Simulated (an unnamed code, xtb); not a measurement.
## C2H9BS: 5 structures ranked

5 gas-phase structures of C2H9BS, found in a search over its isomers (lower ones may exist). Each was relaxed with GFN2-xTB; where two conformers were screened, the lower at r2SCAN-D4/def2-SVP is listed:

A. `[BH3-][S+](C)C`, a singlet
B. `CC[BH2-][SH2+]`, a singlet
C. a singlet given by its coordinates
D. `C[BH2-][SH+]C`, a singlet
E. `[BH3-][SH+]CC`, a singlet

C (Å):

```yaml
atoms:
  - { symbol: C, position_ang: [-2.4398, -0.3606, 0.8947] }
  - { symbol: C, position_ang: [-0.0270, -1.4658, 1.5154] }
  - { symbol: B, position_ang: [-1.4963, -1.6554, 0.8977] }
  - { symbol: S, position_ang: [-1.0681, -1.9187, -1.2458] }
  - { symbol: H, position_ang: [-2.8012, -0.1724, 1.9043] }
  - { symbol: H, position_ang: [-1.9283, 0.5463, 0.5719] }
  - { symbol: H, position_ang: [-3.3224, -0.4799, 0.2670] }
  - { symbol: H, position_ang: [-2.0242, -2.6953, 1.0934] }
  - { symbol: H, position_ang: [-0.1129, -1.3552, 2.5953] }
  - { symbol: H, position_ang: [0.6358, -2.3159, 1.3467] }
  - { symbol: H, position_ang: [0.4849, -0.5725, 1.1551] }
  - { symbol: H, position_ang: [-0.0625, -2.7733, -1.0485] }
  - { symbol: H, position_ang: [-0.2385, -0.8768, -1.3108] }
```

Close contacts (Å): C1–B3 1.60, C2–B3 1.61, B3–S4 2.20, C1–H5 1.09, C1–H6 1.09, C1–H7 1.09, C2–H9 1.09, C2–H10 1.09, C2–H11 1.09, B3–H8 1.18, S4–H12 1.33, S4–H13 1.33.

Task: Which do you expect lowest at r2SCAN-D4/def2-SVP, and how would the others follow?

Result: Calculated order at r2SCAN-D4/def2-SVP: C (0.000), D (0.290), A (0.406), B (0.416), E (0.505) eV. Less than 1 kcal/mol parts A and B, so the order within that pair means little.

Energies above the lowest of each column, in eV; the last columns are at PBE0-D3(BJ)/def2-SVP geometries and were run for some of them only (a dash: not run or not comparable):

```
structure  GFN2-xTB  HF/STO-3G  r2SCAN-D4/def2-SVP  PBE0-D3(BJ)/def2-SVP  CCSD(T)/def2-SVP + ΔMP2/def2-TZVPP
        C     0.405      0.119               0.000                 0.000                               0.000
        D     0.291      0.094               0.290                 0.262                               0.227
        A     0.029      0.000               0.406                 0.393                                   –
        B     0.258      0.401               0.416                 0.362                                   –
        E     0.000      0.277               0.505                     –                                   –
```

CCSD(T)/def2-SVP + ΔMP2/def2-TZVPP puts C lowest of those it was run on; GFN2-xTB picks E, HF/STO-3G picks A. Flexible structures stand in one conformer each, not always the lowest. Frequencies (PBE0-D3(BJ)/def2-SVP) were run for C, D alone. ΔMP2 is the change of the MP2 energy from the smaller to the larger basis.

Over these structures GFN2-xTB departs from r2SCAN-D4/def2-SVP by 0.264 eV on average once a common shift is removed. The r2SCAN-D4/def2-SVP energy: about 1.5 s on a shared host (unnamed code).

Hardware used for the timed runs behind this: 2 threads of Arm Neoverse V2. The machines were shared, and the unnamed code was a development build.
